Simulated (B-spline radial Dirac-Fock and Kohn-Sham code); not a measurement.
**K-shell conversion coefficients of Lr against transition energy**

The computed values come from a radial atomic solver: a Dirac-Hartree-Slater potential of the neutral atom with a Latter tail (no hole, which puts coefficients of high multipoles low close above an edge), finite nucleus with surface currents. Subshells within 1 keV of threshold and pair formation are left out.

```
energy (keV)       E2       E3        E5      M3      M4      M5
         157   0.0911   0.0251  0.000191    24.6    5.31   0.471
         172    0.113   0.0873    0.0298    26.4    15.8    7.80
         189    0.122    0.146     0.152    24.4    22.4    18.9
         200    0.123    0.174     0.266    22.3    24.0    24.4
         352   0.0720    0.172     0.773    5.19    8.92    15.5
         422   0.0556    0.136     0.615    3.02    5.22    9.16
         500   0.0432    0.105     0.459    1.81    3.10    5.36
         574   0.0349   0.0838     0.350    1.20    2.01    3.41
         660   0.0281   0.0662     0.261   0.794    1.30    2.15
         783   0.0214   0.0491     0.179   0.484   0.770    1.23
         833   0.0193   0.0441     0.156   0.406   0.639    1.01
        1000   0.0144   0.0318     0.104   0.243   0.371   0.562
        1280  0.00953   0.0204    0.0600   0.125   0.183   0.264
        1680  0.00599   0.0124    0.0332  0.0614  0.0868   0.120
        2000  0.00441  0.00899    0.0229  0.0395  0.0549  0.0742
        2210  0.00369  0.00747    0.0185  0.0308  0.0425  0.0568
```

Question: How fast do they fall between 1680 and 2210 keV?

Answer: As powers of the energy: E2 E^-1.76, E3 E^-1.85, E5 E^-2.12, M3 E^-2.52, M4 E^-2.60, M5 E^-2.73. Within one type (E or M) the higher multipoles fall faster.
